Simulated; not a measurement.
The einsteinium ion Es+ inside a hard spherical wall (all orbitals vanish at R), configuration held at [Rn] 5f11 7s1 and not refilled when levels cross. Calculated with a radial shooting solver on a logarithmic mesh with Libxc functionals: scalar-relativistic Kohn-Sham, r2SCAN, spin-polarised, spherical densities, finite nucleus; open shells are filled with parallel spins first (spin-orbit coupling, left out, can overturn this in heavy ions); meta-GGA in the generalised Kohn-Sham scheme; Fermi nuclear charge, rms radius 5.85 fm (estimated from 0.836 A^(1/3) + 0.57 fm). Eigenvalues in eV for spin up, with the zero of energy where the potential of the charges vanishes at infinity; a dash marks a level that is unbound or too diffuse for the functional's potential to be trusted. A positive occupied level is held by the wall or, in an anion where self-interaction has pushed it up, behind a barrier. The pressure on the wall is -dE/dV.

R (bohr),E (hartree),kinetic (hartree),e(6s),e(6p),e(5f),e(7s),"e(6d, empty)","e(7p, empty)",pressure (GPa)
free,-33798.3740,41075.529,-66.837,-32.650,-12.268,-9.941,-6.505,-5.113,0
20,-33798.3740,41075.529,-66.837,-32.650,-12.268,-9.941,-6.505,-5.113,< 0.0001
15,-33798.3740,41075.529,-66.837,-32.650,-12.268,-9.941,-6.505,-5.113,< 0.0001
12,-33798.3740,41075.530,-66.837,-32.649,-12.267,-9.940,-6.504,-5.107,0.000182
10,-33798.3738,41075.532,-66.827,-32.640,-12.258,-9.932,-6.494,-5.053,0.00472
8,-33798.3717,41075.554,-66.738,-32.554,-12.170,-9.836,-6.389,-4.643,0.108
2.5,-33792.8189,41101.681,-44.009,-7.346,13.483,69.674,34.650,109.04,4510
1.5,-33725.9614,41352.400,97.486,177.19,130.36,509.88,277.42,616.94,233000

Run times: 8 timed runs behind this took 0.39 to 0.55 s of wall time each (median 0.5 s), on one thread (processor not recorded).
